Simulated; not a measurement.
Basis-set extrapolation for C4H6OSi (`C=C1C=C([SiH3])O1`) (PBE0-D4/def2-TZVP geometry, frozen core). Multiplicity 1, RHF reference.

```
                      def2-TZVPP   def2-QZVPP
                 HF  -518.758500  -518.777478
    MP2 correlation    -0.981786    -1.049514
CCSD(T) correlation    -1.070342      not run
```

Energies in hartree. Use E(X) = E(∞) + A·exp(−7.88·√X) for Hartree–Fock and E(X) = E(∞) + B·X^(−2.97) for correlation, with X = 3 and 4, and add CCSD(T) minus MP2 of the smaller set to the MP2 limit.

**Question.** What is the CCSD(T) energy at the basis-set limit?

**Answer.** HF limit: -518.777478 + (-0.018978) × 0.13774 = -518.78009. MP2 limit: -1.049514 + (-0.067728) × 0.74074 = -1.09968. Higher-order term: -1.070342 − (-0.981786) = -0.08856. Total: -519.96833 hartree, 87.5 kcal/mol below CCSD(T)/def2-TZVPP.

Wall times of runs on this molecule (12 atoms): PBE0-D4/def2-TZVPP single point, 3.9 s; CCSD(T)/def2-TZVPP single point, 5.6 min. They ran on 4 threads of Arm Neoverse V1. The hosts were shared with other jobs. The program was a development build.
